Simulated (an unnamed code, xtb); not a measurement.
One start, two levels: S2Si3, start arrangement: zigzag chain, atoms in the order Si-S-S-Si-Si.

```xyz
5

Si    -1.1181    -2.7296    -2.2581
S     -0.6038    -0.7407    -1.7020
S      0.0224    -0.3121     0.2865
Si     0.5367     1.6769     0.8427
Si     1.1628     2.1054     2.8310
```
Charge 0, spin multiplicity 1.

With GFN2-xTB in xtb 6.7.1 the first stationary point (minimum) lies 71.1 kcal/mol below the start; the atoms rearrange to a network that is planar, 5 bonds (2 S with 2 neighbours, 1 Si with 1 neighbour, 1 Si with 2 neighbours, 1 Si with 3 neighbours); point group Cs.

Question: What does PBE-D3(BJ)/def2-TZVP, restricted as run in the unnamed code give from the same start?

Answer: A different structure: the first stationary point (minimum) lies 87.8 kcal/mol below the start; the atoms rearrange to a network that is planar, 6 bonds (1 S with 2 neighbours, 1 S with 3 neighbours, 2 Si with 2 neighbours, 1 Si with 3 neighbours); point group Cs.
Bonds (Å): Si1–S2 2.212, Si1–S3 2.195, S2–Si4 2.100, S3–Si4 2.403, S3–Si5 2.332, Si4–Si5 2.185; angles (°): S2–Si1–S3 98.9, Si1–S2–Si4 85.9, Si1–S3–Si4 79.3, Si1–S3–Si5 134.3, Si4–S3–Si5 54.9, S2–Si4–S3 95.9, S2–Si4–Si5 156.8, S3–Si4–Si5 60.9, S3–Si5–Si4 64.2. The multiplicity was held at 1; other spin states were not compared, and one may lie lower.
PBE-D3(BJ): Another start of this set ends 30.6 kcal/mol lower at this level (three-dimensional, each S bonded to all three Si; C2v). Bonds are judged by distance (1.2 times the sum of covalent radii, 1.32 for bridging hydrogen, 1.5 where pieces are held stiffly; atoms across a flat four-ring of two O, N, S or halogen bridges, and doubly bridged s-block atoms, are not joined).
